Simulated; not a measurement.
Q: The mean radii <r> (bohr) of the occupied orbitals of an atom or ion are listed with their occupations. All-electron calculation, Dirac Kohn-Sham, PBEsol, spin-unpolarised, spherical densities, point nucleus. Program: a radial shooting solver on a logarithmic mesh with Libxc functionals.

| orbital | occ. | <r> |
|---|---|---|
| 1s1/2 | 2 | 0.009007 |
| 2s1/2 | 2 | 0.03704 |
| 2p1/2 | 2 | 0.02853 |
| 2p3/2 | 4 | 0.04282 |
| 3s1/2 | 2 | 0.09919 |
| 3p1/2 | 2 | 0.09171 |
| 3p3/2 | 4 | 0.1172 |
| 3d3/2 | 4 | 0.09968 |
| 3d5/2 | 6 | 0.1064 |
| 4s1/2 | 2 | 0.2133 |
| 4p1/2 | 2 | 0.2093 |
| 4p3/2 | 4 | 0.2554 |
| 4d3/2 | 4 | 0.2463 |
| 4d5/2 | 6 | 0.2581 |
| 4f5/2 | 6 | 0.2369 |
| 4f7/2 | 8 | 0.2424 |
| 5s1/2 | 2 | 0.4196 |
| 5p1/2 | 2 | 0.4263 |
| 5p3/2 | 4 | 0.5149 |
| 5d3/2 | 4 | 0.5399 |
| 5d5/2 | 6 | 0.5650 |
| 6s1/2 | 2 | 0.8385 |
| 6p1/2 | 2 | 0.8888 |
| 5f5/2 | 6 | 0.6351 |
| 5f7/2 | 8 | 0.6500 |
| 6p3/2 | 4 | 1.109 |
| 6d3/2 | 4 | 1.359 |
| 6d5/2 | 6 | 1.450 |
| 7s1/2 | 2 | 1.921 |
| 7p1/2 | 2 | 2.229 |
| 6f5/2 | 2 | 10.26 |

Name the element and its charge. Open shells, if any, fill j = l - 1/2 first.

A: Z = 116, livermorium, charge 0: Lv in [Rn] 5f14 6d10 7s2 7p2 6f2. The 1s radius gives Z: for a bare nucleus <r> = (2 gamma + 1)/(2Z) with gamma = sqrt(1 - (Z/c)^2), 0.0089 bohr for Z = 116, and screening makes it slightly larger (0.009007 here). The occupations add up to 116, and the charge is Z minus that.

Time and hardware: the calculation behind this took 0.25 s (wall time) on one thread (processor not recorded).
